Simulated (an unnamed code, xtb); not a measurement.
Two isomers of CH4FInSi

We compare a, `C[Si@@H](F)[In]`, a singlet, with b, `F[SiH2][CH2][In]`, a singlet. Both are isolated molecules in the gas phase, relaxed with BLYP-D3(BJ)/def2-SVP; the shapes shown needn't be the lowest conformers.

a (Å):

```xyz
8

C    -0.0479    0.2361   -0.7757
F    -0.5634    3.0502   -0.5222
In   -3.7039    1.4918    0.5043
Si   -0.8683    1.6072    0.2722
H    -0.1076   -0.7348   -0.2384
H     1.0244    0.4589   -0.9588
H    -0.5443    0.1097   -1.7596
H    -0.0426    1.6682    1.5480
```

b (Å):

```tsv
atom	x (Å)	y (Å)	z (Å)
C	0.1265	0.2211	1.3223
F	-1.8403	-1.2516	-0.3049
In	2.3250	0.3614	2.1293
Si	-0.2742	-1.2099	0.2271
H	-0.0465	-2.5069	0.9537
H	0.5846	-1.1828	-1.0072
H	-0.4978	0.2193	2.2445
H	-0.0311	1.1929	0.8019
```

Task: Estimate E(b) − E(a) at the level CCSD(T)/def2-SVP + ΔMP2/def2-TZVPP.

Result: Calculated at CCSD(T)/def2-SVP + ΔMP2/def2-TZVPP: E(b) − E(a) = −3.6 kcal/mol, so structure b lies lower.

How the difference moves with the method:

```csv
level,geometry,E(b) − E(a) (kcal/mol),departure from the last row (kcal/mol),"job, with rough time for the two"
BLYP-D3(BJ)/def2-SVP,BLYP-D3(BJ)/def2-SVP,+0.2,+3.8,"optimisation, 63 s"
HF/def2-SVP,BLYP-D3(BJ)/def2-SVP,−0.4,+3.2,part of the CCSD(T) run
MP2/def2-SVP,BLYP-D3(BJ)/def2-SVP,−3.9,−0.3,part of the CCSD(T) run
CCSD(T)/def2-SVP,BLYP-D3(BJ)/def2-SVP,−1.8,+1.8,single point
CCSD(T)/def2-SVP + ΔMP2/def2-TZVPP,BLYP-D3(BJ)/def2-SVP,−3.6,,"single point, 48 s"
```

As drawn, b has 1 C–In, 1 Si–H in place of 1 In–Si, 1 C–H.

BLYP-D3(BJ)/def2-SVP, HF/def2-SVP find them nearly level. The largest departure from CCSD(T)/def2-SVP + ΔMP2/def2-TZVPP is that of BLYP-D3(BJ)/def2-SVP, 3.8 kcal/mol. Levels run at GFN2-xTB geometries aren't shown. The last row adds to CCSD(T) the change of the MP2 difference between the two basis sets, here −1.8 kcal/mol.

With harmonic frequencies from BLYP-D3(BJ)/def2-SVP (ideal gas, rigid rotor, one conformer each, 298.15 K, 1 atm): the zero-point term adds −1.5 kcal/mol; ΔH is −5.4 and ΔG −4.4 kcal/mol.

The correlated steps freeze 11 core orbitals; the filled d shell of In is correlated, in a basis made for valence electrons. Atoms past krypton carry core potentials in the def2 sets and no spin–orbit term is included. Mirror images aren't counted in ΔG. Codes used: unnamed code; the last row on 1 thread of Intel(R) Xeon(R) Platinum 8259CL CPU @ 2.50GHz (Skylake/Cascade Lake) on a shared host.

Hardware: 14 timed runs behind this (inputs of 8 atoms), on one thread of Intel Xeon Platinum 8259CL (Skylake/Cascade Lake). The machines were shared, so the times are rough. The unnamed code was a development build.
